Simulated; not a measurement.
Values are calculated unless marked as measured or tabulated.
Coherent X-ray form factor from a spherical all-electron density. Level of theory: scalar-relativistic Kohn-Sham, PBEsol, spin-polarised, spherical densities, finite nucleus; Fermi nuclear charge, rms radius of each element as measured or else 0.836 A^(1/3) + 0.57 fm (a radial shooting solver on a logarithmic mesh with Libxc functionals).

sin(theta)/lambda (1/angstrom),f0 (electrons)
0.05,47.938
0.1,47.752
0.15,47.445
0.2,47.020
0.25,46.482
0.3,45.838
0.4,44.260
0.5,42.357
0.6,40.207
0.8,35.502
1,30.774
1.25,25.533
1.5,21.436
2,16.409

The species is in the configuration that NIST lists as its ground one. Which atom or ion scatters so?

Answer. The radon ion Rn38+, [Kr] 4d10 4f2. Extrapolating in s^2 from the first two rows gives f0(0) = 48.0, near the electron count 48; among species with that count, the fall with angle is slower the higher Z, and the table is that of Z = 86; from so few rows the species is fixed only to a neighbour or two.

The run behind this needed 0.18 s (wall time) on one thread (processor not recorded).
